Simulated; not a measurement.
C2H9Al2GaS from Hartree–Fock to CCSD(T)

```xyz
15

Al    1.306    0.119    0.177
C     1.323   -1.845    0.326
Ga   -0.208   -1.804   -0.900
C    -0.858   -0.011   -0.201
Al   -0.592    1.775    0.876
S    -2.155    0.964   -1.043
H     2.049    0.871   -1.007
H     1.067    1.115    1.506
H     2.193   -2.448    0.074
H     0.946   -2.149    1.310
H    -0.822   -2.527   -2.136
H    -1.377   -0.408    0.692
H    -1.490    1.748    2.176
H    -0.025    3.019    0.080
H    -1.356    1.581   -1.929
```

Charge 0, multiplicity 1. Correlated methods include outer-core shells of Ga, which these sets cover unevenly. Scalar relativity is left out up to krypton. The bonds changed during the relaxation, so this is another structure than the one it started from. Geometry: relaxed with PBE0-D4/def2-TZVP. It is one conformer, not always the lowest. Frozen core, restricted reference.

| basis | HF (Eh) | MP2 corr. | CCSD corr. | (T) | CCSD(T) total |
| --- | --- | --- | --- | --- | --- |
| def2-SVP | -2884.96793 | ? | -0.84356 | ? | ? |
| def2-TZVPP | -2885.61191 | -0.94594 | -1.00456 | ? | ? |
| def2-QZVPP | ? | -1.24375 | – | – | – |

Task: Fill in the withheld values. (Best estimate.)

Result: the program gave: def2-SVP MP2 corr.: -0.78350; def2-SVP (T): -0.02977; def2-SVP CCSD(T) total: -2885.84126; def2-TZVPP (T): -0.04564; def2-TZVPP CCSD(T) total: -2886.66211; def2-QZVPP HF (Eh): -2885.68115.

Wall times of runs on this molecule (15 atoms): PBE0-D4/def2-SVP single point, 5 s on 2 threads; PBE0-D4/def2-QZVPP single point, 8.5 s on one NVIDIA H100 GPU, with 2 threads; CCSD(T)/def2-TZVPP single point, 27 s on one NVIDIA H100 GPU, with 2 threads; PBE0-D4/def2-TZVP vibrational analysis, 2.3 min on one NVIDIA H100 GPU, with 2 threads. The processor was AMD EPYC 7R13. The hosts and some GPUs were shared with other jobs. The program was a development build.
